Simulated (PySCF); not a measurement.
Se(OH)(SeH) (H2OSe2), SMILES O[Se][SeH]. Heavy atoms are numbered as in [Se:1]([OH:2])[SeH:4]. Hydrogens are named by the atom that carries them.

The structure is a stationary point at TPSSh-D3(BJ)/def2-SVP. One conformer was computed; it need not be the lowest.

All values below come from HF/def2-TZVPD (PySCF).

Mulliken values depend strongly on the basis, most of all with diffuse functions as here. ESP charges are fitted to the potential on shells at 1.4 to 2.0 van der Waals radii. Atomic charges (e), one atom of each kind:

```json
[
 {"atom": "Se1", "ESP fit": "0.10", "Mulliken": "0.16", "IAO": "[?]", "meta-Löwdin": "0.37"},
 {"atom": "O2 (OH)", "ESP fit": "-0.50", "Mulliken": "-0.56", "IAO": "[?]", "meta-Löwdin": "-0.71"},
 {"atom": "H on O2", "ESP fit": "0.39", "Mulliken": "0.37", "IAO": "0.37", "meta-Löwdin": "0.35"},
 {"atom": "Se4 (SeH)", "ESP fit": "-0.15", "Mulliken": "-0.16", "IAO": "-0.04", "meta-Löwdin": "-0.04"},
 {"atom": "H on Se4", "ESP fit": "0.15", "Mulliken": "0.18", "IAO": "[?]", "meta-Löwdin": "0.04"}
]
```

Q: What belongs in the gaps? (An estimate is asked for; the answer gives what the named calculation found.)

A: 
- Se1, IAO: 0.38
- O2 (OH), IAO: -0.75
- H on Se4, IAO: 0.03
